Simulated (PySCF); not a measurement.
Isomers of C8H13FO.

All values: PBE0/pcSseg-1 (PySCF) at GFN2-xTB geometries, gas phase, one conformer each.

**Question.** Rank by HOMO–LUMO gap, lowest first.
A. `[OH:1][CH2:2][C@@H:3]1[C@H:4]2[CH2:5][CH2:6][C@@H:7]1[C@H:8]2[CH2:9][F:10]` with H–O1–C2–C3 58°, O1–C2–C3–C4 -168°, C7–C8–C9–F10 -147°
B. `[CH3:1][CH2:2]/[CH:3]=[C:4](\[C:5](=[O:6])[F:7])[CH:8]([CH3:9])[CH3:10]` with C1–C2–C3–C4 178°, C3–C4–C5–O6 0°, C3–C4–C8–C9 25°
C. `[CH2:1]=[CH:2][C@:3]([CH3:4])([C:5](=[O:6])[F:7])[CH:8]([CH3:9])[CH3:10]` with C1–C2–C3–C4 3°, C2–C3–C5–O6 112°, C2–C3–C8–C9 -65°
D. `[CH3:1][CH2:2][C@@H:3]1[CH2:4][C@@H:5]([C:6](=[O:7])[F:8])[C@H:9]1[CH3:10]` with C1–C2–C3–C4 -70°, C4–C5–C6–O7 7°, C2–C3–C4–C5 -131°, C3–C4–C5–C6 -103°, C4–C5–C9–C10 -132°, C2–C3–C9–C5 132°
E. `[CH3:1][C@@H:2]1[CH2:3][CH2:4][CH2:5][C@@:6]1([CH3:7])[C:8](=[O:9])[F:10]` with C5–C6–C8–O9 -1°, C1–C2–C3–C4 -163°, C2–C3–C4–C5 43°, C3–C4–C5–C6 -33°, C4–C5–C6–C7 135°
F. `[CH3:1][CH:2]([CH3:3])[C@@:4]1([CH3:5])[CH2:6][C@H:7]1[C:8](=[O:9])[F:10]` with C1–C2–C4–C5 -58°, C6–C7–C8–O9 -163°

**Answer.** B (6.07 eV), C (7.19 eV), F (7.85 eV), D (8.22 eV), E (8.35 eV), A (9.04 eV).

**Question.** Rank by the lowest Hirshfeld charge on any atom, lowest value first.
A. `[OH:1][CH2:2][C@@H:3]1[C@H:4]2[CH2:5][CH2:6][C@@H:7]1[C@H:8]2[CH2:9][F:10]` with H–O1–C2–C3 58°, O1–C2–C3–C4 -168°, C7–C8–C9–F10 -147°
B. `[CH3:1][O:2][C@@:3]12[CH2:4][CH2:5][CH2:6][CH2:7][C@:8]1([F:9])[CH2:10]2` with C1–O2–C3–C4 -77°, O2–C3–C4–C5 128°, C3–C4–C5–C6 52°, C4–C5–C6–C7 -68°, C5–C6–C7–C8 49°
C. `[CH2:1]=[CH:2][C@@H:3]([CH3:4])[C:5]([CH3:6])([CH3:7])[C:8](=[O:9])[F:10]` with C1–C2–C3–C4 131°, C2–C3–C5–C6 -57°, C3–C5–C8–O9 125°

**Answer.** A (-0.235 e), C (-0.216 e), B (-0.138 e).

**Question.** Rank by HOMO energy, lowest first.
A. `[CH3:1][CH2:2]/[C:3]([CH3:4])=[C:5](\[CH2:6][CH3:7])[C:8](=[O:9])[F:10]` with C1–C2–C3–C4 -80°, C3–C5–C6–C7 93°, C3–C5–C8–O9 3°
B. `[CH3:1][C@@H:2]1[CH2:3][CH2:4][C@@:5]([CH3:6])([C:7](=[O:8])[F:9])[CH2:10]1` with C4–C5–C7–O8 2°, C1–C2–C3–C4 -164°, C2–C3–C4–C5 31°, C3–C4–C5–C6 113°, C4–C5–C10–C2 -17°
C. `[CH3:1][O:2][C@@:3]12[CH2:4][CH2:5][CH2:6][CH2:7][C@:8]1([F:9])[CH2:10]2` with C1–O2–C3–C4 -77°, O2–C3–C4–C5 128°, C3–C4–C5–C6 52°, C4–C5–C6–C7 -68°, C5–C6–C7–C8 49°
D. `[CH3:1][CH:2]([CH3:3])[C@@:4]1([CH3:5])[CH2:6][C@H:7]1[C:8](=[O:9])[F:10]` with C1–C2–C4–C5 -58°, C6–C7–C8–O9 -163°
E. `[CH2:1]=[CH:2][C@@H:3]([CH3:4])[C:5]([CH3:6])([CH3:7])[C:8](=[O:9])[F:10]` with C1–C2–C3–C4 131°, C2–C3–C5–C6 -57°, C3–C5–C8–O9 125°

**Answer.** B (-8.65 eV), D (-8.26 eV), E (-7.85 eV), A (-7.47 eV), C (-6.99 eV).

All values together:

| SMILES | μ (D) | HOMO (eV) | LUMO (eV) | lowest IAO charge (e) | highest IAO charge (e) | lowest Hirshfeld charge (e) | highest Hirshfeld charge (e) |
| --- | --- | --- | --- | --- | --- | --- | --- |
| C[C@@H]1CCC[C@@]1(C)C(=O)F | 3.20 | -8.55 | -0.20 | -0.418 (C) | +0.609 (C) | -0.219 (O) | +0.242 (C) |
| CC/C(C)=C(\CC)C(=O)F | 4.15 | -7.47 | -1.51 | -0.430 (C) | +0.583 (C) | -0.220 (O) | +0.221 (C) |
| OC[C@@H]1[C@H]2CC[C@@H]1[C@H]2CF | 2.34 | -7.82 | 1.22 | -0.547 (O) | +0.344 (H) | -0.235 (O) | +0.161 (H) |
| CC[C@@H]1C[C@@H](C(=O)F)[C@H]1C | 3.34 | -8.63 | -0.40 | -0.430 (C) | +0.611 (C) | -0.219 (O) | +0.243 (C) |
| C/C(=C\C(C)(C)C)C(=O)F | 4.31 | -7.89 | -1.64 | -0.430 (C) | +0.594 (C) | -0.226 (O) | +0.223 (C) |
| CO[C@@]12CCCC[C@]1(F)C2 | 2.34 | -6.99 | 1.34 | -0.380 (O) | +0.271 (C) | -0.138 (O) | +0.082 (C) |
| C=C[C@](C)(C(=O)F)C(C)C | 3.18 | -7.91 | -0.72 | -0.421 (C) | +0.609 (C) | -0.214 (O) | +0.242 (C) |
| CC/C=C(\C(=O)F)C(C)C | 3.40 | -7.77 | -1.70 | -0.420 (C) | +0.587 (C) | -0.213 (O) | +0.227 (C) |
| CO[C@@]1(F)CC=CCCC1 | 1.55 | -7.10 | 0.22 | -0.376 (O) | +0.480 (C) | -0.130 (F) | +0.170 (C) |
| C[C@@H]1CC[C@@](C)(C(=O)F)C1 | 3.15 | -8.65 | -0.26 | -0.418 (C) | +0.608 (C) | -0.218 (O) | +0.244 (C) |
| CC(C)[C@@]1(C)C[C@H]1C(=O)F | 3.82 | -8.26 | -0.41 | -0.419 (C) | +0.605 (C) | -0.237 (O) | +0.235 (C) |
| C=C[C@@H](C)C(C)(C)C(=O)F | 3.08 | -7.85 | -0.43 | -0.420 (C) | +0.606 (C) | -0.216 (O) | +0.245 (C) |

Conformers: `[CH3:1][C@@H:2]1[CH2:3][CH2:4][CH2:5][C@@:6]1([CH3:7])[C:8](=[O:9])[F:10]` with C5–C6–C8–O9 -1°, C1–C2–C3–C4 -163°, C2–C3–C4–C5 43°, C3–C4–C5–C6 -33°, C4–C5–C6–C7 135°; `[CH3:1][CH2:2]/[C:3]([CH3:4])=[C:5](\[CH2:6][CH3:7])[C:8](=[O:9])[F:10]` with C1–C2–C3–C4 -80°, C3–C5–C6–C7 93°, C3–C5–C8–O9 3°; `[OH:1][CH2:2][C@@H:3]1[C@H:4]2[CH2:5][CH2:6][C@@H:7]1[C@H:8]2[CH2:9][F:10]` with H–O1–C2–C3 58°, O1–C2–C3–C4 -168°, C7–C8–C9–F10 -147°; `[CH3:1][CH2:2][C@@H:3]1[CH2:4][C@@H:5]([C:6](=[O:7])[F:8])[C@H:9]1[CH3:10]` with C1–C2–C3–C4 -70°, C4–C5–C6–O7 7°, C2–C3–C4–C5 -131°, C3–C4–C5–C6 -103°, C4–C5–C9–C10 -132°, C2–C3–C9–C5 132°; `[CH3:1]/[C:2](=[CH:3]\[C:4]([CH3:5])([CH3:6])[CH3:7])[C:8](=[O:9])[F:10]` with C1–C2–C8–O9 -3°; `[CH3:1][O:2][C@@:3]12[CH2:4][CH2:5][CH2:6][CH2:7][C@:8]1([F:9])[CH2:10]2` with C1–O2–C3–C4 -77°, O2–C3–C4–C5 128°, C3–C4–C5–C6 52°, C4–C5–C6–C7 -68°, C5–C6–C7–C8 49°; `[CH2:1]=[CH:2][C@:3]([CH3:4])([C:5](=[O:6])[F:7])[CH:8]([CH3:9])[CH3:10]` with C1–C2–C3–C4 3°, C2–C3–C5–O6 112°, C2–C3–C8–C9 -65°; `[CH3:1][CH2:2]/[CH:3]=[C:4](\[C:5](=[O:6])[F:7])[CH:8]([CH3:9])[CH3:10]` with C1–C2–C3–C4 178°, C3–C4–C5–O6 0°, C3–C4–C8–C9 25°; `[CH3:1][O:2][C@@:3]1([F:4])[CH2:5][CH:6]=[CH:7][CH2:8][CH2:9][CH2:10]1` with C1–O2–C3–F4 -64°, O2–C3–C5–C6 48°, C3–C5–C6–C7 62°, C6–C7–C8–C9 -62°, C7–C8–C9–C10 79°; `[CH3:1][C@@H:2]1[CH2:3][CH2:4][C@@:5]([CH3:6])([C:7](=[O:8])[F:9])[CH2:10]1` with C4–C5–C7–O8 2°, C1–C2–C3–C4 -164°, C2–C3–C4–C5 31°, C3–C4–C5–C6 113°, C4–C5–C10–C2 -17°; `[CH3:1][CH:2]([CH3:3])[C@@:4]1([CH3:5])[CH2:6][C@H:7]1[C:8](=[O:9])[F:10]` with C1–C2–C4–C5 -58°, C6–C7–C8–O9 -163°; `[CH2:1]=[CH:2][C@@H:3]([CH3:4])[C:5]([CH3:6])([CH3:7])[C:8](=[O:9])[F:10]` with C1–C2–C3–C4 131°, C2–C3–C5–C6 -57°, C3–C5–C8–O9 125°.

Run times: 12 timed runs behind this (PBE0/pcSseg-1 NMR shielding; inputs of 23 atoms) needed 75 s to 3.6 min of wall time each (median 2.4 min), on one thread of various Intel Xeon processors (where recorded). Some hosts were shared with other jobs, which can slow a run.
